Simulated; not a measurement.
The numbers below are computed, except where a source is named.
Au2+, configuration [Xe] 4f14 5d(up 5, down 4) (the NIST ground configuration).

Code: a radial shooting solver on a logarithmic mesh with Libxc functionals. Model: scalar-relativistic Kohn-Sham, r2SCAN, spin-polarised, spherical densities, finite nucleus; meta-GGA in the generalised Kohn-Sham scheme; Fermi nuclear charge, rms radius 5.4371 fm.

Energy parts (hartree):
| part | energy |
|---|---|
| total | -19008.6744 |
| kinetic | 21257.9397 |
| electron-nucleus | -47230.3749 |
| Hartree | 7325.9997 |
| exchange-correlation | -362.2388 |

Orbitals (lengths in bohr, moments of r in powers of bohr; r(90%) holds 90 % of the orbital's charge):
orbital,occ.,eigenvalue (hartree),<r^2>,r(90%)
1s up,1,-2971.741,0.0003934,0.0308
1s down,1,-2971.741,0.0003934,0.0308
2s up,1,-526.0426,0.005995,0.111
2s down,1,-526.0384,0.005995,0.111
2p up,3,-454.8582,0.005048,0.105
2p down,3,-454.8549,0.005048,0.105
3s up,1,-125.1736,0.03860,0.269
3s down,1,-125.1730,0.03859,0.269
3p up,3,-104.4338,0.03970,0.277
3p down,3,-104.4329,0.03970,0.277
3d up,5,-82.21466,0.03294,0.260
3d down,5,-82.21210,0.03294,0.260
4s up,1,-28.03185,0.1868,0.583
4s down,1,-28.02844,0.1869,0.583
4p up,3,-21.20137,0.2132,0.628
4p down,3,-21.19846,0.2132,0.628
4d up,5,-12.95254,0.2426,0.683
4d down,5,-12.94906,0.2426,0.683
4f up,7,-3.81347,0.3017,0.801
4f down,7,-3.80843,0.3010,0.800
5s up,1,-4.86825,0.9714,1.33
5s down,1,-4.84513,0.9685,1.33
5p up,3,-3.06193,1.298,1.56
5p down,3,-3.03322,1.294,1.55
5d up,5,-1.02682,2.571,2.27
5d down,4,-0.99520,2.598,2.29

The highest occupied level is 5d down at -27.081 eV. The spin density at the nucleus is -6.676 e/bohr^3 (1s -0.019, 2s -1.187, 3s 0.294, 4s 1.921, 5s -7.685). Spin moment in Bohr magnetons: 1. The density falls to 0.001 e/bohr^3 at r = 3.48 bohr. Summed over all electrons, <r^2> = 41.94 bohr^2, which gives a Langevin (diamagnetic) susceptibility term of -33.2 x 10^-6 cm^3/mol. The electron density at the nucleus is 2.301e+06 e/bohr^3 (large components only).

Cost: the calculation behind this needed 0.3 s (wall time) on one thread (processor not recorded).
